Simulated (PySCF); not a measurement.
Species: C3H10OSi4.
Structure used (GFN2-xTB), in Å, numbered top down from 1:
```
atom  x, y, z in Å
C1     1.6225    3.7270   -1.1297
C2     1.2496    2.7815   -0.4857
Si3    0.7024    1.2935    0.4716
Si4    2.2510   -0.4886    0.1900
Si5    0.7242   -1.5809   -1.2436
Si6   -0.8820    0.0870   -0.7720
O7    -1.8665   -0.4088    0.4447
C8    -2.8397   -1.3966    0.3754
H9     1.9400    4.5604   -1.6892
H10    0.4339    1.8567    1.8089
H11    3.5675   -0.1410   -0.3638
H12    2.6086   -1.2199    1.4182
H13    1.1574   -1.7041   -2.6430
H14    0.3824   -2.9735   -0.8973
H15   -1.7510    0.6013   -1.8521
H16   -3.6111   -1.1365   -0.3547
H17   -2.3981   -2.3554    0.0864
H18   -3.3000   -1.4958    1.3594
```

NICS is the negative of the GIAO shielding at a point without a nucleus: at the ring centre (0) and 1 Å above and below it (1); zz is the component along the ring normal. Level: GIAO PBE0/pcSseg-1 (PySCF, non-relativistic, gas phase) on the GFN2-xTB geometry, one conformer.

Ring bond lengths (Å), with Mayer bond orders in brackets: Si3–Si4 2.378 (0.85), Si4–Si5 2.362 (0.85), Si5–Si6 2.363 (0.85), Si6–Si3 2.348 (0.88).

Task: Give the NICS values of each ring in ppm.

Result: 
```csv
ring,type,NICS(0),"NICS(1), two faces","NICS(1)zz, two faces",rms pucker (Å),"centre to ring atoms, mean (Å)"
Si3–Si4–Si5–Si6,4-membered ring with 4 Si; formal bonds all single,3.2,0.0 / -0.5,6.1 / 5.1,0.06,1.67
```

Task: What can be read from them?

Result: 
- Si3–Si4–Si5–Si6: mean NICS(1)zz 5.6 ppm, deshielded. Si3, Si4, Si5, Si6 have four or more neighbours; no verdict on aromaticity is drawn.

Task: What is the mean of the two in-plane components of NICS at the first NICS(1) probe listed for ring Si3–Si4–Si5–Si6, 1 Å off the ring?

Result: The isotropic value is a third of the trace: (3 × 0.0 − (6.1))/2 = -3.0 ppm.

Task: How shielded are the nuclei of the rings and their hydrogens (means over atoms taken as equivalent)?

Result: 
| atoms | environment | σ isotropic (ppm) |
| --- | --- | --- |
| Si3 | SiH silicon | 415.9 |
| Si4 | SiH2 silicon | 441.7 |
| Si5 | SiH2 silicon | 452.9 |
| Si6 | oxygen-bound silicon | 321.5 |
| H10 | Si–H hydrogen | 26.54 |
| H11 | Si–H hydrogen | 27.52 |
| H12 | Si–H hydrogen | 27.48 |
| H13 | Si–H hydrogen | 27.79 |
| H14 | Si–H hydrogen | 27.46 |
| H15 | Si–H hydrogen | 25.33 |

On Intel Xeon at 2.50 GHz, one thread, on a shared host, this took 2.8 min wall, 2.5 min CPU (with the writing of density and orbital grids) and 0.96 GiB of memory at its peak. This is the whole shielding run at PBE0/pcSseg-1, SCF included.
